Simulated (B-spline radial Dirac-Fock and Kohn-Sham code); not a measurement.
## Ionisation of each subshell: Mt⁷⁴⁺

System: the Mt⁷⁴⁺ ion in the configuration [Ar] 3d10 4s2 4p5 (predicted ground configuration); nuclear rms radius 6.0196 fm (A = 277).

The computed values come from a radial finite-basis atomic code: relaxed Dirac-Fock hole states (ΔSCF) with Breit and QED corrections and a finite nucleus. The model has no electron correlation. Energies are counted from the vacuum level. Subshells whose hole state is unreliable or did not converge are left out.

All terms are in eV, carry their sign (relaxation lowers the binding energy) and add up to the binding energy; ⟨r⟩ is the mean radius of the orbital in the initial state.

```
  subshell  −ε (Koopmans)  relaxation    Breit  self-energy  vacuum polarisation  binding energy  ⟨r⟩ (bohr)
    K (1s)       183894.1      -76.31  -891.99      -714.73               237.37        182448.4       0.010
   L1 (2s)        41108.2      -28.11  -124.85      -134.26                44.68         40865.6       0.042
L2 (2p1/2)        40072.4      -35.02  -205.41       -26.86                10.07         39815.2       0.033
   M1 (3s)        14501.5       -6.19   -29.26       -32.17                11.09         14445.0       0.110
M2 (3p1/2)        14031.3       -7.45   -46.99        -7.43                 2.81         13972.2       0.102
M4 (3d3/2)        10997.5       -7.05   -19.56         1.47                -0.42         10971.9       0.106
M5 (3d5/2)        10580.0       -6.15   -13.39         0.51                -0.38         10560.6       0.111
   N1 (4s)         6981.0       -0.80   -10.12       -10.92                 3.78          6962.9       0.222
 N2,3 (4p)         6217.5       -0.76    -9.74        -1.76                 0.24          6205.5       0.247
```

For the deepest level, K (1s), the Breit terms make up -0.489 % of the binding energy, QED -0.262 % and orbital relaxation -0.042 %.

Spin-orbit splittings: 3d 411.3 eV.

Going to the tabulated ground configuration of the next ion removes an electron from N2,3 (4p), computed at 6205.5 eV. NIST lists 5930 ± 90 eV as the ionisation energy of this species (theoretical), -275.47 eV from the computed value. Where a p, d or f shell is open in either ion the computed value averages over both j values and all terms, while the table refers to the lowest levels; that difference holds spin-orbit splitting (largest in heavy or highly charged ions), term energies where several electrons share open shells, and correlation, and it can reach 10 % or more.
